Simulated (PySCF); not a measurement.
B(Cl)(OMe)(SiH3) (CH6BClOSi), SMILES ClB([SiH3])OC. Atoms are numbered in the order given.

```xyz
11

B      0.1122    -0.1969     0.1085
Cl     0.6625    -0.7659     1.7006
O      0.3277    -1.0394    -0.9138
C     -0.0324    -0.7840    -2.2596
H     -0.5010     0.2064    -2.3870
H      0.8717    -0.8368    -2.8842
H     -0.7372    -1.5607    -2.5923
Si    -0.7753     1.6339    -0.0329
H     -0.8588     2.2982     1.3001
H     -2.1603     1.5148    -0.5955
H     -0.0121     2.5271    -0.9650
```

Coordinates come from a r2SCAN-D4/def2-SVP optimisation. This is a generated structure with no PubChem entry under its InChIKey; it may be hypothetical. One conformer was computed; it need not be the lowest.

Calculation: PySCF with PBE/def2-TZVP.

ESP charges are fitted to the potential on shells at 1.4 to 2.0 van der Waals radii. Atomic charges (e):

```json
[
 {"atom": "B1", "IAO": "(withheld)", "Löwdin": "-1.19", "Mulliken": "0.20", "meta-Löwdin": "0.08", "ESP fit": "0.30"},
 {"atom": "Cl2", "IAO": "-0.08", "Löwdin": "0.56", "Mulliken": "-0.14", "meta-Löwdin": "-0.08", "ESP fit": "-0.16"},
 {"atom": "O3", "IAO": "(withheld)", "Löwdin": "0.38", "Mulliken": "-0.14", "meta-Löwdin": "-0.29", "ESP fit": "-0.27"},
 {"atom": "C4", "IAO": "(withheld)", "Löwdin": "-0.30", "Mulliken": "-0.19", "meta-Löwdin": "-0.13", "ESP fit": "-0.10"},
 {"atom": "H5", "IAO": "0.14", "Löwdin": "0.12", "Mulliken": "0.11", "meta-Löwdin": "0.11", "ESP fit": "0.06"},
 {"atom": "H6", "IAO": "0.16", "Löwdin": "0.12", "Mulliken": "0.14", "meta-Löwdin": "0.13", "ESP fit": "0.11"},
 {"atom": "H7", "IAO": "0.16", "Löwdin": "0.12", "Mulliken": "0.14", "meta-Löwdin": "0.13", "ESP fit": "0.11"},
 {"atom": "Si8", "IAO": "0.33", "Löwdin": "0.24", "Mulliken": "-0.08", "meta-Löwdin": "0.23", "ESP fit": "0.06"},
 {"atom": "H9", "IAO": "-0.08", "Löwdin": "-0.01", "Mulliken": "-0.01", "meta-Löwdin": "-0.05", "ESP fit": "-0.04"},
 {"atom": "H10", "IAO": "-0.09", "Löwdin": "-0.01", "Mulliken": "-0.02", "meta-Löwdin": "-0.06", "ESP fit": "-0.04"},
 {"atom": "H11", "IAO": "-0.09", "Löwdin": "-0.01", "Mulliken": "-0.02", "meta-Löwdin": "-0.06", "ESP fit": "-0.04"}
]
```

Question: Fill in the missing entries. (The exact figures need the calculation; the answer reports its results.)

Answer: 
- B1, IAO: 0.07
- O3, IAO: -0.31
- C4, IAO: -0.21

Question: Give the Mayer and Wiberg (Löwdin basis) orders of the bonds. (Estimate from the structure and the level; the computed values follow.)

Answer: 
| bond | Mayer | Wiberg |
|---|---|---|
| B1–Cl2 | 1.25 | 2.11 |
| B1–O3 | 1.40 | 1.98 |
| O3–C4 | 0.92 | 1.38 |
| C4–H5 | 0.95 | 0.90 |
| C4–H6 | 0.96 | 0.93 |
| C4–H7 | 0.96 | 0.93 |
| B1–Si8 | 0.94 | 1.15 |
| Si8–H9 | 0.95 | 0.94 |
| Si8–H10 | 0.94 | 0.93 |
| Si8–H11 | 0.94 | 0.93 |
